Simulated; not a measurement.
Results of a calculation; reference values are marked as such.
Re4+, 71 electrons, occupied as [Xe] 4f14 5d3 (the NIST ground configuration).

Level of theory: scalar-relativistic Kohn-Sham, Wu-Cohen GGA, spin-polarised, spherical densities, finite nucleus; open shells are filled with parallel spins first (spin-orbit coupling, left out, can overturn this in heavy ions); Fermi nuclear charge, rms radius 5.3698 fm (a radial shooting solver on a logarithmic mesh with Libxc functionals).

Energy parts (eV):
total: -454020.78
kinetic: 501525.01
electron-nucleus: -1120585.25
Hartree: 173962.53
exchange-correlation: -8923.06

Orbitals (lengths in bohr, moments of r in powers of bohr):
orbital	occ.	eigenvalue (eV)	<r^2>	<r^4>
1s up	1	-71675.26	0.0004481	5.461e-07
1s down	1	-71675.26	0.0004481	5.461e-07
2s up	1	-12465.12	0.006878	0.00008171
2s down	1	-12464.93	0.006878	0.00008171
2p up	3	-10888.14	0.005708	0.00006452
2p down	3	-10887.99	0.005708	0.00006452
3s up	1	-2920.199	0.04459	0.002994
3s down	1	-2920.138	0.04459	0.002993
3p up	3	-2454.949	0.04540	0.003232
3p down	3	-2454.880	0.04540	0.003231
3d up	5	-1926.311	0.03764	0.002494
3d down	5	-1926.183	0.03764	0.002494
4s up	1	-644.6949	0.2192	0.06965
4s down	1	-644.5144	0.2192	0.06963
4p up	3	-492.0056	0.2498	0.09289
4p down	3	-491.8319	0.2497	0.09280
4d up	5	-300.1580	0.2896	0.1350
4d down	5	-299.9489	0.2893	0.1345
4f up	7	-87.2304	0.4175	0.3914
4f down	7	-86.8383	0.4114	0.3754
5s up	1	-130.2459	1.192	2.064
5s down	1	-128.5894	1.178	2.015
5p up	3	-91.6336	1.589	3.770
5p down	3	-89.4945	1.568	3.675
5d up	3	-47.0052	2.897	13.39
5d down	0	-44.3132	2.906	13.66

The highest occupied level is 5d up at -47.005 eV. The spin density at the nucleus is -17.09 e/bohr^3 (1s -0.13, 2s -1.33, 3s 0.13, 4s 1.25, 5s -17.01).

Cost: the calculation behind this took 0.29 s (wall time) on one thread (processor not recorded).
